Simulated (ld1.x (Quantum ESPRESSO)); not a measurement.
The numbers below are computed, except where a source is named.
Hardness and transferability of assorted potentials

Generated with ld1.x 7.5 (TM, RRKJ, ultrasoft, PAW), atompaw 4.2 or ONCVPSP 4.0.1. The cutoff is in Ry: for ld1.x and atompaw files where the sum of valence levels is converged to 10 mRy in a Bessel basis, for ONCV files where the hardest occupied wave has 1 mHa per electron of residual kinetic energy. The error is the largest all-electron minus pseudo excitation energy over each file’s own test configurations (ionisations up to +4, promotions, holes and added fractions of an electron), all of which were solved. The labels leave out finer settings (local radius, basis sizes, second energies), which also bear on the numbers. Spin-polarised tests are not counted. The rows are a selection from randomly drawn settings: files with unsolved tests, undetermined cutoffs or missed reference levels are left out.

A true bound ghost makes a file unfit for plane-wave use even where its test errors are small: the radial tests pick states by their node count and pass the ghost by.

| element | potential | cutoff (Ry) | largest error (meV) | bound ghosts |
| --- | --- | --- | --- | --- |
| P | TM semilocal, PBEsol, scalar-relativistic, rc 1.02/1.62/1.76 (spd), local s, core correction yes, reference 3s1.75 3p3.25 | 90 | +292 | none |
| Ti | TM semilocal, PBEsol, scalar-relativistic, rc 1.70/1.60/1.45 (spd), local s, core correction yes, reference 3s2 3p6 3d2 4s0 4p0 | 90 | +2831 | none |
| Cr | TM, BLYP, scalar-relativistic, rc 2.30/3.20/1.50 (spd), local s, core correction yes, reference 3d4 4s2 4p0 | 100 | -416 | none |
| Sn | TM, PW91, scalar-relativistic, rc 1.65/2.40/2.10 (spd), local p, core correction yes, reference 5s1.5 5p2.5 | 25 | -258 | d |
| Au | ultrasoft, PBE, scalar-relativistic, rc 1.95/2.45/2.20 (spd), local smoothed, core correction yes, reference 5d8 6s0 6p0 | 25 | +6476 | s |

Problem. Fill in the row for Po: TM, PBEsol, scalar-relativistic, rc 1.45/1.90/1.80 (spd), local s, core correction no, reference 6s1 6p5.

Solution. cutoff 50 Ry, largest error +37 meV, bound ghosts: d.

Problem. Fill in the row for Sc: TM, PBEsol, scalar-relativistic, rc 2.20/1.15/1.75 (spd), local s, core correction no, reference 3p6 3d1 4s2 4p0.

Solution. cutoff 70 Ry, largest error -955 meV, bound ghosts: none.

Time and hardware: 7 timed runs behind this needed 0.7 to 4.7 s of wall time each (median 2 s), on one thread (processor not recorded).
